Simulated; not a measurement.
Input:

Input:
```yaml
crystal:
  periodic: [false, false, false]
  atoms:
    - {symbol: Cd, position_ang: [-0.00000000, -0.00000000, -1.36031263]}
    - {symbol: I, position_ang: [0.00000000, 0.00000000, 1.23198125]}
basis:
  gaussian:
    orbitals: def2-TZVPD
hamiltonian:
  xc: {name: BHLYP}
total_charge: 1
magnetization: {spin_polarized: true, initial_magnetization: 2}
```

Task: Which total energy does the run end on?

Result: -465.02637 Eh (BHLYP/def2-TZVPD). The basis has 99 functions.

This state (charge 1, triplet) is run at the relaxed geometry of the species with charge 1 and multiplicity 1, and is a spin state other than that species' own.
